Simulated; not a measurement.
Reaction (hydrogenolysis of a C–O bond): `BNCOC` + H₂ → `BNC` + CH₃OH

Computed with an electronic-structure code on PBE0-D4/def2-TZVP structures; ΔE is electronic, products minus reactants. CCSD(T)/CBS adds triple-zeta CCSD(T) − MP2 to the extrapolated MP2 energy (def2 sets, frozen cores). This one scheme is used for every species. DFT in def2-TZVPP. B3LYP here is the variant with VWN-RPA as its local correlation; programs differ in this. Each species was taken in one conformer, which may not be the lowest.

(1) Is it downhill or uphill in electronic energy at CCSD(T)/CBS, and by how much? (An estimate is asked.)

(2) What do these levels give: r2SCAN-D4, PBE0-D4, B3LYP-D4, B2PLYP, PBE, r2SCAN, B3LYP, SCS-MP2/def2-TZVPP, HF/def2-QZVPP, MP2/def2-QZVPP, SCS-MP2/def2-QZVPP, MP2/CBS(def2)? (An estimate is asked.)

Largest T1 diagnostic among the species: 0.012.

Results:

(1) The program gave: Downhill: ΔE = -0.75 eV.

(2) Computed: r2SCAN-D4 -0.69, PBE0-D4 -0.75, B3LYP-D4 -0.72, B2PLYP -0.77, PBE -0.76, r2SCAN -0.71, B3LYP -0.81, SCS-MP2/def2-TZVPP -0.74, HF/def2-QZVPP -0.87, MP2/def2-QZVPP -0.73, SCS-MP2/def2-QZVPP -0.76, MP2/CBS(def2) -0.74 eV.

In def2-TZVPP, CCSD(T) changes the Hartree–Fock value by +0.14 eV (the triples alone add +0.05 eV) and MP2 changes it by +0.15 eV. The D4 term adds +0.09 eV with B3LYP and +0.05 eV with PBE0; it sums over pairs of atoms, weighted by their polarisabilities, and B3LYP, whose exchange is more repulsive, gets the larger term.

Wall-clock times of runs on species here (2 to 13 atoms): PBE0-D4/def2-TZVPP single point (4 runs), 0.05 to 3.1 s each on 2 to 4 threads; CCSD(T)/def2-QZVPP single point (2 runs), 0.15 to 87 s each on 2 threads. They ran on Arm Neoverse V1 or Arm Neoverse V2 (where recorded). Some hosts were shared, so the times are rough. The program was a development build.
